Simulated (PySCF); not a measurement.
Mean harmonic wavenumber (cm⁻¹) of eight molecules of H, C, N, O, S and their like: PBE-D3(BJ) beside B3LYP-D3(BJ), computed with PySCF for isolated molecules in the bases named; differences from unrounded values. The eight are the first of their class met in an unordered collection, after screening for sound electronic states; none was chosen by its value. Each level has its own optimised geometry.

| molecule | basis | B3LYP-D3(BJ) | PBE-D3(BJ) | difference |
|---|---|---|---|---|
| C3H6Se, SMILES C[Se]C=C | def2-SVP | 1442 | 1403 | -39 |
| N,N-dimethylethenamine (C4H9N), SMILES C=CN(C)C | def2-SVP | 1522 | ___ | ___ |
| C5H6Se, SMILES C1C(=C[Se]1)C=C | def2-SVP | 1345 | 1309 | -37 |
| C4H9N, SMILES C=C(C)CN | def2-SVP | 1528 | ___ | ___ |
| C6H6O, SMILES O1C=CC(C1)=C=C | def2-SVP | 1350 | 1312 | -39 |
| C4H8S, SMILES C[C@H]1CCS1 | def2-SVP | 1485 | 1447 | -39 |
| methoxyethane (C₃H₈O), SMILES CCOC | def2-SVP | 1576 | ___ | ___ |
| 3-methylidenefuran (C5H6O), SMILES C1C(C=CO1)=C | def2-SVP | 1423 | 1383 | -39 |

**Question.** Some entries are withheld; supply them. (An estimate is asked for; the answer gives what the named calculation found.)

**Answer.** 
- C4H9N, SMILES C=C(C)CN, PBE-D3(BJ): 1487
- C4H9N, SMILES C=C(C)CN, difference: -41
- N,N-dimethylethenamine (C4H9N), SMILES C=CN(C)C, PBE-D3(BJ): 1480
- N,N-dimethylethenamine (C4H9N), SMILES C=CN(C)C, difference: -41
- methoxyethane (C₃H₈O), SMILES CCOC, PBE-D3(BJ): 1534
- methoxyethane (C₃H₈O), SMILES CCOC, difference: -43

PBE-D3(BJ) lies below B3LYP-D3(BJ) in 8 and above it in 0 of the eight; the mean signed difference is -40 and the largest -43 cm⁻¹.
